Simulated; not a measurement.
Results of a calculation; reference values are marked as such.
All-electron atom: Sb3+ in [Kr] 4d10 5s2 (the NIST ground configuration).

Level of theory: scalar-relativistic Kohn-Sham, r2SCAN, spin-unpolarised, spherical densities, finite nucleus; meta-GGA in the generalised Kohn-Sham scheme; Fermi nuclear charge, rms radius 4.6802 fm (a radial shooting solver on a logarithmic mesh with Libxc functionals).

Energy parts (hartree):
total: -6480.35311
kinetic: 6777.85765
electron-nucleus: -15620.35123
Hartree: 2532.01669
exchange-correlation: -169.87622

Orbitals (lengths in bohr, moments of r in powers of bohr; r(90%) holds 90 % of the orbital's charge):
| orbital | occ. | eigenvalue (hartree) | r(90%) |
|---|---|---|---|
| 1s | 2 | -1116.809 | 0.0511 |
| 2s | 2 | -171.4631 | 0.189 |
| 2p | 6 | -153.9316 | 0.174 |
| 3s | 2 | -34.72966 | 0.485 |
| 3p | 6 | -28.97437 | 0.493 |
| 3d | 10 | -20.20859 | 0.480 |
| 4s | 2 | -6.69623 | 1.14 |
| 4p | 6 | -4.92651 | 1.25 |
| 4d | 10 | -2.34066 | 1.56 |
| 5s | 2 | -1.43461 | 2.91 |

The highest occupied level is 5s at -39.038 eV. For comparison, the ionisation energy in NIST's Atomic Spectra Database is 43.80 eV (measured). In exact Kohn-Sham theory the highest level is minus the ionisation energy, but local and semilocal functionals leave it too shallow, through self-interaction and a potential that decays too fast; potentials with the right tail come closer. Summed over all electrons, <r^2> = 29.99 bohr^2, which gives a Langevin (diamagnetic) susceptibility term of -23.7 x 10^-6 cm^3/mol. The electron density at the nucleus is 2.15e+05 e/bohr^3 (large components only).

The run behind this took 0.18 s of wall time on one thread (processor not recorded).
